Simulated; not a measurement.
Reaction (formal exchange of groups at the As–Si bond): `C[SiH2][AsH]O` + SiH₄ → `O[AsH][SiH3]` + `C[SiH3]`

Isolated molecules relaxed with PBE0-D4/def2-TZVP; ΔE leaves out vibrations. CBS: MP2 limit from def2 TZ/QZ plus the TZ coupled-cluster correction, frozen cores. This one scheme is used for every species. Functionals use def2-TZVPP. B3LYP here is the variant with VWN-RPA as its local correlation; programs differ in this. For As outer-core shells are correlated without core-valence functions, which leaves a few kJ/mol of doubt a bond. Scalar relativity is left out up to krypton. One conformer a species, not always the lowest.

`C[SiH2][AsH]O`:

Z-matrix (Å, degrees):
```
C
Si 1 1.868
H 1 1.092 2 110.6
H 1 1.093 2 111.0 3 -120.6
H 1 1.092 2 109.6 3 119.2
As 2 2.374 1 111.2 3 -66.8
H 2 1.488 1 111.1 3 173.8
H 2 1.491 1 112.2 3 52.7
O 6 1.819 2 93.6 1 -41.0
H 6 1.533 2 91.5 1 55.7
H 9 0.960 6 107.7 2 -149.1
```

SiH₄:

Cartesian coordinates in Å:
```
Si 0.000 0.000 0.000
H -0.564 -0.177 -1.362
H 0.925 1.161 0.005
H 0.742 -1.225 0.391
H -1.102 0.241 0.965
```

`O[AsH][SiH3]`:

Z-matrix (Å, degrees):
```
Si
As 1 2.373
H 1 1.485 2 111.5
H 1 1.485 2 108.8 3 -121.1
H 1 1.488 2 107.7 3 120.7
O 2 1.814 1 94.8 3 44.2
H 2 1.531 1 91.6 3 -52.6
H 6 0.961 2 107.7 1 145.3
```

`C[SiH3]`:

Cartesian coordinates in Å:
```
C 0.428 -0.448 0.769
Si -0.383 0.401 -0.688
H -0.283 -1.100 1.282
H 0.796 0.285 1.489
H 1.273 -1.058 0.442
H -0.887 -0.600 -1.667
H 0.588 1.287 -1.387
H -1.532 1.233 -0.240
```

```csv
level,ΔE (eV)
r2SCAN-D4,0.05
B3LYP-D4,0.06
ωB97X-V,0.05
PBE,0.03
PBE0,0.03
B3LYP,0.02
MP2/def2-TZVPP,0.07
HF/CBS(def2),0.00
```

(1) What does CCSD(T)/CBS give? (Best estimate.)

Largest T1 diagnostic among the species: 0.012.

Answers

(1) The calculation gave: +0.06 eV. The listed levels differ from it by -0.01, 0.00, -0.01, -0.03, -0.03, -0.04, 0.01, -0.06 eV.

In def2-TZVPP, CCSD(T) changes the Hartree–Fock value by +0.05 eV (the triples alone add +0.01 eV) and MP2 changes it by +0.06 eV. The D4 term adds +0.04 eV with B3LYP and +0.02 eV with PBE0; it sums over pairs of atoms, weighted by their polarisabilities, and B3LYP, whose exchange is more repulsive, gets the larger term.

CCSD(T)/CBS has its own doubt, a few kJ/mol and more with outer-core shells, so smaller differences from it don't rank the levels.

Wall-clock times of runs on species here (5 to 11 atoms): PBE0-D4/def2-TZVPP single point (4 runs), 0.45 to 3.5 s each; B3LYP-D4/def2-TZVPP single point (4 runs), 0.65 to 5.5 s each; r2SCAN-D4/def2-TZVPP single point (4 runs), 1.2 to 5.5 s each; PBE0-D4/def2-TZVP relaxation (4 runs), 2 to 31 s each; PBE0-D4/def2-TZVP vibrational analysis (3 runs), 9 s to 1.9 min each; CCSD(T)/def2-TZVPP single point (4 runs), 1 s to 3.1 min each. They ran on 2 to 4 threads of Arm Neoverse V1 or Arm Neoverse V2 (where recorded). Some hosts were shared, and the program was a development build.
